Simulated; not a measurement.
All-electron atom: the gadolinium ion Gd2+ in [Xe] 4f7 5d1. Method: scalar-relativistic Kohn-Sham, SCAN, spin-polarised, spherical densities, finite nucleus; open shells are filled with parallel spins first (spin-orbit coupling, left out, can overturn this in heavy ions); meta-GGA in the generalised Kohn-Sham scheme; Fermi nuclear charge, rms radius 5.1569 fm; computed with a radial shooting solver on a logarithmic mesh with Libxc functionals.

X-ray form factor f0, the Fourier transform of the density (f0(0) = 62):

sin(theta)/lambda (1/angstrom),f0 (electrons)
0.05,61.240
0.1,59.144
0.15,56.146
0.2,52.719
0.25,49.234
0.3,45.918
0.4,40.138
0.5,35.442
0.6,31.532
0.8,25.339
1,20.964
1.25,17.482
1.5,15.206
2,11.592

The calculation behind this took 0.31 s (wall time) on one thread of Arm Neoverse V2. The host was shared with other jobs.
